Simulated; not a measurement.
Kinetic energies: the exact non-interacting value of the Kohn-Sham orbitals and orbital-free approximations, as 100 (|E| - |E exact|)/|E exact|, negative where the magnitude is too small. Species: No [Rn] 5f14 7s2; In+ [Kr] 4d10 5s2; Pb4+ [Xe] 4f14 5d10; Mn2+ [Ar] 3d5. Method: non-relativistic Kohn-Sham, PBE, spin-polarised, spherical densities, point nucleus; computed with a radial shooting solver on a logarithmic mesh with Libxc functionals. Every spin shell is full or empty, so the densities are truly spherical. Functionals are evaluated on that one density, not self-consistently.

| functional | No | In+ | Pb4+ | Mn2+ |
|---|---|---|---|---|
| exact (hartree) | 32788.6 | 5739.59 | 19520.1 | 1149.01 |
| Thomas-Fermi | -4.26 | -5.32 | -4.58 | -6.62 |
| TF + vW | +28.35 | +36.52 | +30.54 | +46.15 |
| TF + vW/9 | -0.63 | -0.67 | -0.67 | -0.76 |
| LC94 | +0.04 | +0.08 | +0.03 | -0.01 |
| revAPBEK | +0.18 | +0.31 | +0.19 | +0.37 |
| Perdew 92 | -0.63 | -0.66 | -0.67 | -0.74 |
| Thakkar | -0.84 | -0.55 | -0.78 | -0.38 |
| Pearson | -0.76 | -0.91 | -0.83 | -1.33 |
| LKT | +14.53 | +19.34 | +15.78 | +25.50 |
| DePristo-Kress | -0.19 | -0.08 | -0.19 | -0.08 |
| Ernzerhof | -0.45 | -0.39 | -0.47 | -0.30 |

Timing: 4 timed runs behind this needed 0.19 to 0.43 s of wall time each, on one thread (processor not recorded).
